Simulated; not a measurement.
The numbers below are computed, except where a source is named.
Q: Sg IX, 98 electrons, occupied as [Rn] 5f12. Code: a radial shooting solver on a logarithmic mesh with Libxc functionals. Model: scalar-relativistic Kohn-Sham, Slater X-alpha with alpha = 0.793, spin-polarised, spherical densities, point nucleus; open shells are filled with parallel spins first (spin-orbit coupling, left out, can overturn this in heavy ions). Some entries of the table are withheld. Estimate them.

orbital  occ.  eigenvalue (eV)  r(max) (bohr)
1s down     1        -166793.8       0.006025
1s up       1        -166793.8       0.006025
2s up       1        -33201.04        0.03795
2s down     1        -33201.00        0.03795
2p up       3        -25792.63        0.03430
2p down     3        -25792.59        0.03430
3s up       1        -8851.328         0.1090
3s down     1        -8850.799         0.1090
3p up       3        -6859.334         0.1160
3p down     3        -6858.762         0.1160
3d up       5        -5531.043        0.09562
3d down     5        -5530.569        0.09562
4s up       1        -2534.784         0.2414
4s down     1        -2534.388         0.2414
4p up       3        -1888.949         0.2663
4p down     3        -1888.578         0.2663
4d up       5        -1382.367         0.2686
4d down     5        -1381.956         0.2686
4f up       7        -890.5984         0.2274
4f down     7        -890.0370         0.2274
5s up       1        -708.8545         0.4847
5s down     1        -707.3004         0.4845
5p up       3        -496.7876         0.5495
5p down     3        -494.9222         0.5492
5d up       5        -316.2815         0.6067
5d down     5        -314.2877         0.6062
6s up       1        -205.3123         0.9747
6s down     1        -203.8309         0.9759
5f up       7        -148.6426         0.6891
6p up       3              (1)          1.162
5f down     5        -146.7369         0.6889
6p down     3              (2)          1.165

A: 
(1) 6p up eigenvalue (eV): -147.6229
(2) 6p down eigenvalue (eV): -146.5918

Timing: the calculation behind this took 0.45 s of wall time on one thread (processor not recorded).
